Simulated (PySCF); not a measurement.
**Core-level binding energies of Ga(OCMe2)Cl3**

Ga(OCMe2)Cl3, C₃H₆Cl₃GaO.
Z-matrix (Å and degrees, PBE0-D3(BJ)/def2-SVP geometry), rows numbered from 1:
```
Ga
O   1  2.0160
C   2  1.2347  1  130.86
C   3  1.4866  2  118.47  1   177.09
C   3  1.4852  2  121.78  1    -2.50
H   4  1.1017  3  109.55  2   124.28
H   4  1.1026  3  108.81  2  -119.75
H   4  1.0959  3  110.96  2     1.76
H   5  1.1037  3  108.12  2    57.99
H   5  1.1031  3  108.46  2   -55.98
H   5  1.0957  3  112.87  2  -179.20
Cl  1  2.1662  2  100.93  3    61.59
Cl  1  2.1666  2  100.11  3   -56.58
Cl  1  2.1405  2  101.84  3  -176.44
```

Theory: PySCF 2.14.0, delta-SCF UKS SCAN, pcX-2 on the ionised atom, pcseg-1 elsewhere, spin-free X2C. Each binding energy is the total energy of the core-ionised species, with the hole localised on one atom, minus that of the ground state; both are solved self-consistently, so orbital relaxation is included.

Q: List the computed XPS lines with their assignment.

A: 
```json
{"atom(s)": "O2", "bonded to": "C and Ga", "level": "O 1s", "binding energy (eV)": "539.77", "2p1/2 (eV)": "–", "count": "1"}
{"atom(s)": "C4/C5", "bonded to": "C and 3 H", "level": "C 1s", "binding energy (eV)": "292.36", "2p1/2 (eV)": "–", "count": "2"}
{"atom(s)": "Cl12/Cl13/Cl14", "bonded to": "Ga", "level": "Cl 2p3/2", "binding energy (eV)": "205.24", "2p1/2 (eV)": "206.89", "count": "3"}
{"atom(s)": "Cl12/Cl13/Cl14", "bonded to": "Ga", "level": "Cl 1s", "binding energy (eV)": "2827.83", "2p1/2 (eV)": "–", "count": "3"}
```

Q: Which photon energy gives electrons from C 1s of C4/C5 a kinetic energy of 100 eV, and what is their de Broglie wavelength?

A: hν = 292.36 + 100 = 392.36 eV, recoil neglected; λ = 12.264 Å/√(E/eV) = 1.23 Å.

One atom of each set of topologically equivalent atoms was ionised and stands for the set; in this conformer not all members are related by symmetry, and their own values weren't computed. The list is incomplete; no value stands for C 1s of C3 (hole states with ⟨S²⟩ of 1 or more are left out). Spin–orbit and ligand-field terms were added within each 2p shell after the spin-free SCF. 2p1/2 minus 2p3/2 (ligand field included): Cl 1.65 eV. No level of gallium is listed. One conformer (not necessarily the lowest) at the PBE0-D3(BJ)/def2-SVP geometry, without solvent, vibrations or thermal averaging.

Timing: the PySCF run behind this (14 atoms in its input) took 81 s of wall time on one thread of Arm Neoverse V1, with a peak memory of 0.83 GiB. The host was shared with other jobs.
